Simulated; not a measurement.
Consider the ligand exchange at a B–C bond: `BCBCl` + H₂Te → `ClB[TeH]` + `BC`.

Program: an electronic-structure code. Geometries: PBE0-D4/def2-TZVP. ΔE: electronic, gas phase. CCSD(T)/CBS is the MP2 limit (def2-TZVPP, def2-QZVPP) plus CCSD(T) − MP2 in def2-TZVPP, frozen cores. This one scheme is used for every species. DFT in def2-TZVPP. def2 core potentials past Kr. For Te outer-core shells are correlated without core-valence functions, which leaves a few kJ/mol of doubt a bond. One conformer a species, not always the lowest.

| level | ΔE (eV) |
| --- | --- |
| r2SCAN-D4 | -0.42 |
| CAM-B3LYP | -0.32 |

**Question.** What does CCSD(T)/CBS give? (Estimate.)

**Answer.** The calculation gave: -0.43 eV. The listed levels differ from it by 0.01, 0.11 eV.

Largest T1 diagnostic among the species: 0.014.

Leaving LDA and LC-ωPBE aside and taking each functional with its dispersion term where it has one, the values, not all of them listed here, spread over 0.11 eV, from PBE-D4 to CAM-B3LYP-D4. LDA lies +0.06 eV from PBE without D4. In def2-TZVPP, CCSD(T) changes the Hartree–Fock value by −0.09 eV (the triples alone add −0.03 eV) and MP2 changes it by −0.15 eV. At CCSD(T), def2-SVP lies +0.09 eV from the extrapolated value and def2-TZVPP +0.04 eV.

CCSD(T)/CBS has its own doubt, a few kJ/mol and more with outer-core shells, so smaller differences from it don't rank the levels.

Wall-clock times of runs on species here (3 to 9 atoms): CCSD(T)/def2-SVP single point (4 runs), 0.25 to 2.9 s each; PBE0-D4/def2-TZVP vibrational analysis (4 runs), 1.5 s to 2 min each. They ran on 2 threads of Arm Neoverse V1 or Arm Neoverse V2 (where recorded). Some hosts were shared, so the times are rough. The program was a development build.
